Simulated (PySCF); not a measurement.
## Complete the spectrum of CH9Cl2NSi3

Species: CH₉Cl₂NSi₃.
SMILES: `[SiH3]N([SiH3])[SiH2]C(Cl)Cl`

Computed with TDDFT CAM-B3LYP/def2-SVPD, vertical, gas phase, core orbitals frozen in the response in PySCF 2.14.0, density-fitted response routines. One conformer (not necessarily the lowest) at the GFN2-xTB geometry, without solvent, vibrations or thermal averaging. Torsions of this conformer, `[SiH3:1][N:2]([SiH3:3])[SiH2:4][CH:5]([Cl:6])[Cl:7]`: Si1–N2–Si4–C5 75°, N2–Si4–C5–Cl6 -62°.

Orbital energies (eV): HOMO-3 -10.64, HOMO-2 -10.17, HOMO-1 -9.82, HOMO -8.97, LUMO 0.54, LUMO+1 0.81, LUMO+2 1.07.

Lowest singlets, with some entries withheld (?).

```tsv
state	E (eV)	f	main configurations (H = HOMO, L = LUMO)
S1	6.28	?	H→L (79%), H-1→L+1 (9%)
S2	6.53	?	H→L+1 (64%), H-1→L (22%)
S3	6.95	?	H→L+3 (40%), H-1→L+3 (16%), H-2→L (10%)
S4	7.16	?	H-2→L (31%), H-2→L+1 (17%)
S5	7.24	?	H→L+4 (18%), H-1→L (15%), H→L+1 (12%)
S6	7.36	?	H→L+2 (32%), H→L+5 (19%), H→L+7 (13%)
S7	7.53	?	H-4→L (25%), H-2→L+3 (15%), H→L+4 (13%)
S8	7.59	?	H→L+5 (32%), H→L+2 (30%), H-1→L+1 (11%)
```

(1) Supply the missing values.

(2) How far apart are S4 and S6, in eV and cm⁻¹?

(3) What is the mean static polarisability from the same response equations?

(4) Where do the lowest triplets lie (Tamm–Dancoff)?

## Answers

(1) 
- S1: f = 0.0060
- S2: f = 0.0080
- S3: f = 0.0033
- S4: f = 0.017
- S5: f = 0.0063
- S6: f = 0.028
- S7: f = 0.0004
- S8: f = 0.048

(2) 7.361 − 7.160 = 0.201 eV, or about 1630 cm⁻¹.

(3) 120.0 au (17.78 Å³), with principal values 110.1, 122.4 and 127.5 au.

(4) T1 5.78 eV, H→L (48%), H-1→L (16%), H-1→L+1 (12%); T2 6.13 eV, H→L+1 (51%), H→L (25%), H-1→L (15%); T3 6.28 eV, H→L+3 (25%), H-1→L+3 (17%), H-2→L (13%). E(S1) − E(T1) = +0.50 eV.

Without π bonds the low states are Rydberg-like; a valence basis with one diffuse set may place them up to an eV too high.

Run time: the TDDFT CAM-B3LYP/def2-SVPD run behind this (16 atoms in its input) took 2.4 min (wall time) on one thread of Arm Neoverse N1, with a peak memory of 1.1 GiB. The host was shared with other jobs.
